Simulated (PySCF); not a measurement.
Computed with PySCF 2.14.0 with B3LYP-D3(BJ)/def2-TZVP // BP86-D3(BJ)/def2-SVP. All species are isolated molecules in the gas phase. One relaxed conformer stands for a flexible species; it need not be the lowest. B3LYP has the VWN-RPA correlation part, as in Gaussian. 

Reference species: [Mo(CO)5(H2O)] (neutral, multiplicity 1).

```json
{
 "HOMO–LUMO gap": "3.62 eV",
 "LUMO": "-2.75 eV"
}
```

Changed species: [Mo(CO)5(CS)] (L = CS; the reference has L = H2O).

**Question.** Give the shifts of the HOMO–LUMO gap and LUMO.

**Answer.** the HOMO–LUMO gap increases by 0.58 eV, to 4.20 eV; the LUMO increases by 0.03 eV, to -2.72 eV.
